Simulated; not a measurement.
Saddle point of CH₃BCl₃F₃Sn, singlet (CH₃Cl₃Sn ([CH3][Sn]([Cl])([Cl])[Cl]) + BF₃ ([F][B]([F])[F]) → CH₃BCl₃F₃Sn ([CH3][B]1([F])[F][Sn]([Cl])([Cl])([Cl])[F]1); bonds formed: B1–C6, F2–Sn5, F3–Sn5; bonds broken: Sn5–C6; bonds weakened to dative contacts: B1–F2, B1–F3), PBE0-D4/def2-TZVP structure:

```csv
atom,x (Å),y (Å),z (Å)
B1,0.0949,-1.3662,-0.0206
F2,1.2454,-1.0957,0.7476
F3,0.4245,-1.1134,-1.3698
F4,-0.4637,-2.5542,0.2045
Sn5,0.8006,1.0366,-0.3270
C6,-1.1261,-0.1375,0.4410
Cl7,-0.3869,2.1991,-1.9159
Cl8,0.9906,2.2504,1.6173
Cl9,2.9252,0.8544,-1.1466
H10,-1.9045,-0.4989,-0.2337
H11,-1.2461,-0.5070,1.4622
H12,-1.3539,0.9325,0.5410
```

Energies are electronic, without zero-point energy. Barriers and step energies count from the start structure reached by relaxing down the imaginary mode; all methods use the PBE0-D4 structures, on which another method's saddle can fall below an end. Computed with an electronic-structure code (basis: def2-TZVPP, with def2-QZVPP for the basis limit); correlated methods freeze the cores. Filled d shells of the heavier atoms are correlated. Core potentials replace the inner electrons of the atoms past krypton. The def2 sets are not built for correlating such inner shells, so the correlated values are less sure here. B3LYP uses VWN-RPA correlation. Extrapolation: Hartree–Fock as exp(−7.88 √X), correlation as X^−2.97.

| method | barrier (kJ/mol) | step energy (kJ/mol) |
| --- | --- | --- |
| SPW92 | 123.5 | 72.6 |
| PBE-D4 | ? | 97.0 |
| BLYP-D4 | ? | 106.8 |
| r2SCAN-D4 | 160.0 | 89.4 |
| B97M-V | 164.1 | 85.7 |
| PBE0-D4 | 171.3 | 102.3 |
| B3LYP-D4 | 192.8 | 109.0 |
| r2SCAN0-D4 | 171.4 | 97.7 |
| BHLYP-D4 | 203.2 | 110.5 |
| CAM-B3LYP-D4 | 189.5 | 99.5 |
| wB97X-V | 175.0 | 92.8 |
| wB97M-V | 168.7 | 93.0 |
| B2PLYP | 194.9 | 108.1 |
| PBE-QIDH | ? | 103.9 |
| RPA on PBE | 176.7 | 100.0 |
| HF | 255.9 | 135.9 |
| MP2 | 181.0 | 111.3 |
| CCSD | 193.6 | 110.1 |
| CCSD(T) | 181.4 | 104.4 |

(1) Fill in the withheld barriers. (To be estimated.)

T1 diagnostic: at most 0.013.

## Answers

(1) Computed: PBE-D4 160.7; PBE-QIDH 177.0; BLYP-D4 186.7 kJ/mol. Each is the energy of the saddle less that of the start structure, by the same method.

For comparison, the barrier by CCSD(T) at an estimated basis limit (MP2 extrapolated from triple and quadruple zeta, plus CCSD(T) − MP2 in triple zeta) is 175.8 kJ/mol.

Ligand swaps between two centres remove the fluorinated layer in thermal atomic layer etching, and scramble precursors in the gas phase.

Labels in which every atom is bracketed show which atoms are joined, not bond orders.

For scale, one of the runs: CCSD(T)/def2-TZVPP, 373 basis functions, launched by `dft run in.yaml --threads 4 --pin off --events-out ev --progress --plain --max-ram 66560MiB --backend cuda --devices 0, --max-vram 37GiB`. Time: 37 s of wall clock on 4 CPU threads of an AMD EPYC 7R13 and a share of one NVIDIA H100; the host was shared. Peak host memory: 0.91 GiB.
